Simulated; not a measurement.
Reactions of C2H6BF2N (`CN(C)B(F)F`).

Calculated with an electronic-structure code (gas phase, PBE0-D4/def2-TZVP geometries, no zero-point term in ΔE). CCSD(T)/CBS is the MP2 limit (def2-TZVPP, def2-QZVPP) plus CCSD(T) − MP2 in def2-TZVPP, frozen cores. This one scheme is used for every species. Functionals use def2-TZVPP. B3LYP here is the variant with VWN-RPA as its local correlation; programs differ in this. No spin–orbit coupling; open shells (•) take unrestricted orbitals. def2 core potentials past Kr. For Ga, Se, Sn outer-core shells are correlated without core-valence functions, which leaves a few kJ/mol of doubt a bond. Scalar relativity is left out up to krypton. Each species was taken in one conformer, which may not be the lowest.

| reaction | CCSD/CBS(def2) (kJ/mol) | B3LYP-D4 (kJ/mol) | ωB97M-V (kJ/mol) | r2SCAN-D4 (kJ/mol) | CCSD(T)/CBS(def2) (kJ/mol) |
| --- | --- | --- | --- | --- | --- |
| `CN(C)B(F)F` + H₂S → `CN(C)B(F)S` + H–F | 83 | 86 | 86 | 84 | 78 |
| `CN(C)B(F)F` + `CCO` → `CCOB(F)F` + `CNC` | -11 | -10 | -10 | -11 | -10 |
| `CN(C)B(F)F` + `[F][Ga]([F])[SeH]` → `C[Se][Ga]([F])[F]` + `CNB(F)F` | -18 | -19 | -16 | -17 | -19 |
| `CN(C)B(F)F` + H₂ → `CN(C)BF` + H–F | 110 | 118 | 118 | 124 | 111 |
| `CN(C)B(F)F` + `[SH][SnH3]` → `C[S][SnH3]` + `CNB(F)F` | -7 | -7 | -6 | -7 | -8 |
| `CN(C)B(F)F` → `BCC(N)(F)F` | 470 | 471 | 459 | 462 | 469 |
| `CN(C)B(F)F` + HCl → `FB(F)Cl` + `CNC` | 52 | 51 | 49 | 46 | 51 |
| `CN(C)B(F)F` + `[SnH4]` → `F[B](F)[SnH3]` + `CNC` | 135 | 139 | 138 | 140 | 133 |
| `CN(C)B(F)F` → `F[B]F`• + `C[N]C`• | 544 | 525 | 552 | 511 | 552 |
| `CN(C)B(F)F` + CH₃SH → `CSB(F)F` + `CNC` | 62 | 60 | 60 | 55 | 60 |

Largest T1 diagnostic: 0.015, for `F[B]F`•.

Wall times of runs on species here (2 to 13 atoms): PBE0-D4/def2-TZVPP single point (23 runs), 0.05 to 4.6 s each on 2 to 4 threads, plus one NVIDIA H100 GPU for one of the runs; PBE0-D4/def2-TZVP vibrational analysis (21 runs), 0.15 s to 4.2 min each on 2 to 4 threads, plus one NVIDIA H100 GPU for one of the runs. They ran on various AMD EPYC, Arm Neoverse and Intel Xeon processors (where recorded). Some hosts and some GPUs were shared with other jobs. The program was a development build.
